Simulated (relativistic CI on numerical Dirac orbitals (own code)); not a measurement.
# Line list: Electric-dipole lines, Ac36+

These numbers are calculated, not measured: Dirac-Coulomb-Breit CI, KLI orbitals optimised for each configuration, QED by a radiative potential, unscaled Slater integrals (own radial code, finite nucleus).

Configuration list (outside the closed core [Ar] 3d10): 4s2 4p6 4d10 4f7, 4s2 4p6 4d9 4f8, 4s2 4p6 4d10 4f6 5s, 4s2 4p6 4d10 4f6 5p, 4s2 4p6 4d10 4f5 5s2, 4s2 4p5 4d10 4f8, 4s 4p6 4d10 4f8, 4s2 4p6 4d10 4f6 6s, 4p6 4d10 4f9. Levels of other configurations are missing.

```csv
λ vac (nm),Lower,Upper,A (s⁻¹),E lower (eV),E upper (eV)
4.5070,4s2 4p6 4d10 4f7 8S°_7/2 [1],4s2 4p6 4d10 4f6 5s 4G_5/2 [368],1.75e+06,0.000,275.092
4.5075,4s2 4p6 4d10 4f7 8S°_7/2 [1],4s2 4p6 4d10 4f6 5s 4H_9/2 [367],2.74e+06,0.000,275.063
4.5926,4s2 4p6 4d10 4f7 8S°_7/2 [1],4s2 4p6 4d10 4f6 5s 4G_5/2 [349],1.34e+06,0.000,269.964
4.6251,4s2 4p6 4d10 4f7 8S°_7/2 [1],4s2 4p6 4d10 4f6 5s 4F_5/2 [343],1.45e+06,0.000,268.069
4.6284,4s2 4p6 4d10 4f7 8S°_7/2 [2],4s2 4p6 4d10 4f6 5s 4H_9/2 [367],4.54e+06,7.188,275.063
4.6522,4s2 4p6 4d10 4f7 4H°_9/2 [4],4s2 4p6 4d10 4f6 5s 4G_7/2 [394],1.32e+06,12.779,279.283
4.7004,4s2 4p6 4d10 4f7 4H°_9/2 [4],4s2 4p6 4d10 4f6 5s 4G_7/2 [379],2.51e+06,12.779,276.550
4.7182,4s2 4p6 4d10 4f7 8S°_7/2 [2],4s2 4p6 4d10 4f6 5s 4G_5/2 [349],3.73e+06,7.188,269.964
4.7220,4s2 4p6 4d10 4f7 4H°_9/2 [4],4s2 4p6 4d10 4f6 5s 6F_11/2 [371],9.55e+05,12.779,275.349
4.7782,4s2 4p6 4d10 4f7 6I°_7/2 [5],4s2 4p6 4d10 4f6 5s 6H_9/2 [360],2.75e+06,13.703,273.182
4.7900,4s2 4p6 4d10 4f7 4H°_9/2 [4],4s2 4p6 4d10 4f6 5s 6F_7/2 [354],1.73e+06,12.779,271.617
4.7905,4s2 4p6 4d10 4f7 6I°_15/2 [11],4s2 4p6 4d10 4f6 5s 4L_17/2 [373],2.92e+06,17.197,276.010
4.8381,4s2 4p6 4d10 4f7 6I°_9/2 [10],4s2 4p6 4d10 4f6 5s 4G_11/2 [362],2.49e+06,17.099,273.367
4.8391,4s2 4p6 4d10 4f7 6H°_13/2 [19],4s2 4p6 4d10 4f6 5s 6K_15/2 [385],1.78e+06,21.668,277.879
4.8484,4s2 4p6 4d10 4f7 6I°_13/2 [25],4s2 4p6 4d10 4f6 5s 4I_11/2 [392],3.20e+06,23.322,279.042
4.8828,4s2 4p6 4d10 4f7 4F°_7/2 [23],4s2 4p6 4d10 4f6 5s 4G_5/2 [380],4.47e+06,23.141,277.063
4.8874,4s2 4p6 4d10 4f7 6H°_13/2 [19],4s2 4p6 4d10 4f6 5s 6F_11/2 [371],1.98e+06,21.668,275.349
4.9092,4s2 4p6 4d10 4f7 4L°_13/2 [32],4s2 4p6 4d10 4f6 5s 4I_13/2 [389],2.36e+06,25.723,278.278
4.9529,4s2 4p6 4d10 4f7 4G°_7/2 [45],4s2 4p6 4d10 4f6 5s 6K_9/2 [397],4.96e+06,29.157,279.482
4.9608,4s2 4p6 4d10 4f7 2I°_11/2 [44],4s2 4p6 4d10 4f6 5s 4I_11/2 [392],5.80e+06,29.115,279.042
4.9624,4s2 4p6 4d10 4f7 4K°_11/2 [35],4s2 4p6 4d10 4f6 5s 4H_11/2 [376],2.86e+06,26.492,276.339
4.9662,4s2 4p6 4d10 4f7 6I°_7/2 [5],4s2 4p6 4d10 4f6 5s 6F_5/2 [337],3.09e+06,13.703,263.356
4.9796,4s2 4p6 4d10 4f7 4L°_15/2 [37],4s2 4p6 4d10 4f6 5s 4L_17/2 [373],2.57e+06,27.025,276.010
4.9941,4s2 4p6 4d10 4f7 6D°_5/2 [3],4s2 4p6 4d10 4f6 5s 6F_3/2 [333],3.12e+06,12.166,260.428
4.9985,4s2 4p6 4d10 4f7 6I°_11/2 [21],4s2 4p6 4d10 4f6 5s 8F_9/2 [350],3.48e+06,22.471,270.515
5.0150,4s2 4p6 4d10 4f7 4L°_15/2 [37],4s2 4p6 4d10 4f6 5s 4L_15/2 [365],2.46e+06,27.025,274.250
5.0189,4s2 4p6 4d10 4f7 6H°_13/2 [19],4s2 4p6 4d10 4f6 5s 6L_11/2 [345],3.10e+06,21.668,268.704
5.0274,4s2 4p6 4d10 4f7 4G°_9/2 [31],4s2 4p6 4d10 4f6 5s 6F_9/2 [356],4.56e+06,25.463,272.078
5.0394,4s2 4p6 4d10 4f7 6G°_11/2 [14],4s2 4p6 4d10 4f6 5s 6F_9/2 [341],1.75e+07,19.991,266.020
5.0497,4s2 4p6 4d10 4f7 4H°_11/2 [39],4s2 4p6 4d10 4f6 5s 6H_9/2 [360],4.90e+06,27.657,273.182
5.0548,4s2 4p6 4d10 4f7 4D°_7/2 [12],4s2 4p6 4d10 4f6 5s 6F_5/2 [337],3.39e+06,18.074,263.356
5.0850,4s2 4p6 4d10 4f7 6D°_7/2 [16],4s2 4p6 4d10 4f6 5s 6F_7/2 [340],3.90e+06,21.466,265.291
5.1030,4s2 4p6 4d10 4f7 2I°_11/2 [44],4s2 4p6 4d10 4f6 5s 6F_9/2 [356],6.64e+06,29.115,272.078
5.1048,4s2 4p6 4d10 4f7 4F°_7/2 [23],4s2 4p6 4d10 4f6 5s 6F_9/2 [341],3.31e+06,23.141,266.020
5.1086,4s2 4p6 4d10 4f7 2L°_15/2 [89],4s2 4p6 4d10 4f6 5s 4K_15/2 [399],5.29e+06,36.876,279.575
5.1201,4s2 4p6 4d10 4f7 4F°_7/2 [23],4s2 4p6 4d10 4f6 5s 6F_7/2 [340],3.45e+06,23.141,265.291
5.1312,4s2 4p6 4d10 4f7 6D°_5/2 [3],4s2 4p6 4d10 4f6 5s 6D_3/2 [329],3.48e+06,12.166,253.796
5.1482,4s2 4p6 4d10 4f7 4K°_17/2 [79],4s2 4p6 4d10 4f6 5s 4L_17/2 [373],4.10e+06,35.180,276.010
5.1529,4s2 4p6 4d10 4f7 4L°_19/2 [68],4s2 4p6 4d10 4f6 5s 4M_19/2 [363],3.89e+06,32.876,273.484
5.1567,4s2 4p6 4d10 4f7 4G°_9/2 [28],4s2 4p6 4d10 4f6 5s 6F_7/2 [340],4.70e+06,24.857,265.291
5.1577,4s2 4p6 4d10 4f7 4L°_19/2 [95],4s2 4p6 4d10 4f6 5s 6K_17/2 [386],6.05e+06,37.523,277.911
5.1729,4s2 4p6 4d10 4f7 2I°_13/2 [72],4s2 4p6 4d10 4f6 5s 4G_11/2 [362],5.08e+06,33.687,273.367
5.2370,4s2 4p6 4d10 4f7 6I°_15/2 [27],4s2 4p6 4d10 4f6 5s 6G_13/2 [334],5.97e+06,24.576,261.324
5.2883,4s2 4p6 4d10 4f7 2M°_19/2 [138],4s2 4p6 4d10 4f6 5s 6K_17/2 [386],6.16e+06,43.463,277.911
5.3300,4s2 4p6 4d10 4f7 6P°_3/2 [7],4s2 4p6 4d10 4f6 5s 6D_1/2 [328],1.40e+07,14.979,247.596
```

Terms are leading LS components. Brackets give the number of a level in order of energy, since labels repeat. The list gives strong lines, with weight on those to low levels, without lines whose two gauges differ by over a factor of 2.5, among the lowest 400 of 8566 levels, so that lines to higher ones, which can be the strongest, are missing. Levels whose partners in the same complex of configurations lie outside the list can be far off, and so can their lines. Rates are taken at the computed energies, electric ones in the length gauge.

At this charge energies of transitions that change n are usually good to better than 1 %, and those within a shell (Δn = 0) to a few per cent. Terms inside the open d or f shell come out 10 to 20 % too wide with unscaled integrals.

LS names give the leading component of a level, which can be under half, so a name can repeat, a term be missing and a line seem to break the LS rules.

The run behind this took 8.3 s on one thread (processor not recorded).
